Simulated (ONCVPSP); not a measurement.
platinum ONCV: all-electron and pseudo phase curves

platinum (Pt), optimised norm-conserving Vanderbilt (ONCV), made with ONCVPSP 4.0.1 (PBE, fully relativistic). Core [Kr] 4d10, reference 4f14 5s2 5p6 5d9 6s0.5 6p0.5. Waves: 5s+6s: rc 1.45 bohr, ncon 4, nbas 9, qcut 9.9 1/bohr, 3 projectors, debl 1.1 Ha; 5p+6p: rc 1.75 bohr, ncon 3, nbas 6, qcut 10 1/bohr, 2 projectors; 5d: rc 2.15 bohr, ncon 4, nbas 9, qcut 7.2 1/bohr, 3 projectors, debl 0.4 Ha; 4f: rc 0.85 bohr, ncon 4, nbas 9, qcut 22.3 1/bohr, 1 projector. Local part: polynomial inside 0.80 bohr (lpopt 2, dvloc0 3 Ha). Core correction: Teter function, fcfact 5.25, rcfact 1.1.

Open shells are filled in proportion to 2j + 1.

The phase is arctan(r·R′/R) of the radial function R(r), unwrapped; energies in Ha, scanned from -5 to 5 Ha. A pole is an energy at which the radial function vanishes at the test radius. The pseudo phase is shifted by a multiple of π to meet the all-electron one at the reference energy, and phase errors are pseudo minus all-electron; the curves can meet again beyond the range given. Levels narrower than the energy grid can be missing from the lists of poles.

**Question.** For each channel, where are the poles, and over which energies does the pseudopotential scatter like the atom?

**Answer.**

```tsv
channel	radius (bohr)	reference energy (Ha)	poles, all-electron	poles, pseudo	unbroken range about the reference energy with phases within 0.05 rad	phase error 1 Ha above the reference energy (rad)
s	1.48	-0.24	-3.04	-3.04	the whole range	+0.000
p3/2	1.78	-0.05	-1.49	-1.49	the whole range	-0.000
p1/2	1.78	-0.07	-2.20	-2.20	the whole range	-0.001
d5/2	2.18	-0.25	0.23	0.23	the whole range	+0.000
d3/2	2.18	-0.29	0.13	0.13	the whole range	+0.000
f7/2	0.86	-2.55	-1.11	-1.02	-4.0 to 1.5	+0.006
f5/2	0.86	-2.68	-1.29	-1.21	-4.1 to 1.3	+0.007
```

Phases in the f7/2 channel:

```json
{"E (Ha)": "-4.96", "all-electron": "0.515", "pseudo": "0.567"}
{"E (Ha)": "-4.48", "all-electron": "0.210", "pseudo": "0.269"}
{"E (Ha)": "-4.00", "all-electron": "-0.223", "pseudo": "-0.176"}
{"E (Ha)": "-3.52", "all-electron": "-0.680", "pseudo": "-0.660"}
{"E (Ha)": "-3.04", "all-electron": "-1.022", "pseudo": "-1.018"}
{"E (Ha)": "-2.56", "all-electron": "-1.244", "pseudo": "-1.244"}
{"E (Ha)": "-2.08", "all-electron": "-1.390", "pseudo": "-1.388"}
{"E (Ha)": "-1.60", "all-electron": "-1.492", "pseudo": "-1.486"}
{"E (Ha)": "-1.12", "all-electron": "-1.569", "pseudo": "-1.558"}
{"E (Ha)": "-0.64", "all-electron": "-1.631", "pseudo": "-1.615"}
{"E (Ha)": "-0.16", "all-electron": "-1.683", "pseudo": "-1.661"}
{"E (Ha)": "0.32", "all-electron": "-1.729", "pseudo": "-1.700"}
{"E (Ha)": "0.80", "all-electron": "-1.771", "pseudo": "-1.735"}
{"E (Ha)": "1.28", "all-electron": "-1.812", "pseudo": "-1.767"}
{"E (Ha)": "1.76", "all-electron": "-1.854", "pseudo": "-1.798"}
{"E (Ha)": "2.24", "all-electron": "-1.896", "pseudo": "-1.827"}
{"E (Ha)": "2.72", "all-electron": "-1.942", "pseudo": "-1.857"}
{"E (Ha)": "3.20", "all-electron": "-1.991", "pseudo": "-1.887"}
{"E (Ha)": "3.68", "all-electron": "-2.047", "pseudo": "-1.919"}
{"E (Ha)": "4.16", "all-electron": "-2.111", "pseudo": "-1.952"}
{"E (Ha)": "4.64", "all-electron": "-2.187", "pseudo": "-1.988"}
```

The ONCVPSP run behind this needed 6.6 s of wall time on one thread (processor not recorded).
